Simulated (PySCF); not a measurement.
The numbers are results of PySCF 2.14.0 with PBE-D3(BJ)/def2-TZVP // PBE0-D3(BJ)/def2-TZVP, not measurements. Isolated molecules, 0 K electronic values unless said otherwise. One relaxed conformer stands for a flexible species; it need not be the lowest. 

Reference species (SMILES): `NCC=C` (neutral, multiplicity 1).

- HOMO: -5.54 eV
- LUMO: -0.65 eV

Changed species: `N=C(C)C`.

**Question.** Give the shifts of the HOMO and LUMO.

**Answer.** the HOMO falls by 0.31 eV, to -5.85 eV; the LUMO falls by 0.24 eV, to -0.89 eV.
